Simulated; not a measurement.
Results of a calculation; reference values are marked as such.
Db XXXVII, configuration [Xe] 4f13 6s2 (not the ground configuration). Level of theory: scalar-relativistic Kohn-Sham, r2SCAN, spin-polarised, spherical densities, finite nucleus; open shells are filled with parallel spins first (spin-orbit coupling, left out, can overturn this in heavy ions); meta-GGA in the generalised Kohn-Sham scheme; Fermi nuclear charge, rms radius 5.96 fm (estimated from 0.836 A^(1/3) + 0.57 fm) (a radial shooting solver on a logarithmic mesh with Libxc functionals).

X-ray form factor f0, the Fourier transform of the density (f0(0) = 69):

sin(theta)/lambda (1/angstrom)  f0 (electrons)
0.05                                    68.873
0.1                                     68.495
0.15                                    67.876
0.2                                     67.032
0.25                                    65.983
0.3                                     64.754
0.4                                     61.863
0.5                                     58.583
0.6                                     55.116
0.8                                     48.221
1                                       41.907
1.25                                    35.118
1.5                                     29.550
2                                       21.647

The run behind this took 0.34 s of wall time on one thread of Arm Neoverse N1. The host was shared with other jobs, which can slow a run.
